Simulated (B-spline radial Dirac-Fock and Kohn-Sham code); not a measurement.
## Kohn-Sham estimates against Dirac-Fock for the levels of Th

System: the free thorium atom, configuration [Rn] 5f1 6d2 7s1 (not the ground configuration).

The density-functional columns are spherical, spin-unpolarised Dirac-Kohn-Sham results without Breit or QED terms: −ε is minus the orbital energy of the initial state and ΔSCF the difference of two total energies. The reference in the last column comes from Dirac-Fock ΔSCF + Breit + QED. All numbers are from a radial B-spline solver, in eV; a selection of levels is shown. The Kohn-Sham columns are given as differences from the reference. For the 1s level of heavy atoms much of the gap between ΔSCF and the reference is the Breit and QED part, -681.2 eV here; for other levels the error of the functional can be larger.

```
level  LDA −ε − DF  LDA ΔSCF − DF  Dirac-Fock
    K        -66.7         +674.8    109645.0
   L1       -182.7          -41.9     20479.9
   L2       -113.2          +71.5     19695.0
   L3       -149.6           -4.6     16302.3
   M1       -111.4          -69.5      5193.3
   M2        -87.8          -42.2      4839.6
   M3        -88.9          -49.7      4055.5
   M4        -64.4          -16.7      3494.9
   M5        -67.1          -21.6      3336.3
   N1        -65.5          -47.3      1338.1
   N2        -55.3          -37.0      1179.4
   N3        -54.1          -37.5       975.6
   N4        -39.6          -22.9       720.9
   N5        -39.4          -23.2       683.2
   N6        -18.4           -1.7       346.8
   N7        -18.7           -2.2       337.6
   O1        -23.8          -15.0       300.4
   O2        -18.1           -9.7       238.0
   O3        -18.7          -11.0       191.9
   O4         -7.5           -0.6       97.33
   O5         -7.5           -0.8       90.53
 O6,7         -1.8           +2.6        2.42
   P2         -3.4           +0.8       29.85
   P3         -3.3           +0.6       22.23
 P4,5         -1.5           +1.3        3.59
   Q1         -1.0           +1.3        4.95
```

Values without a named source are computed, but for edge energies of neutral atoms, which are taken from tables.
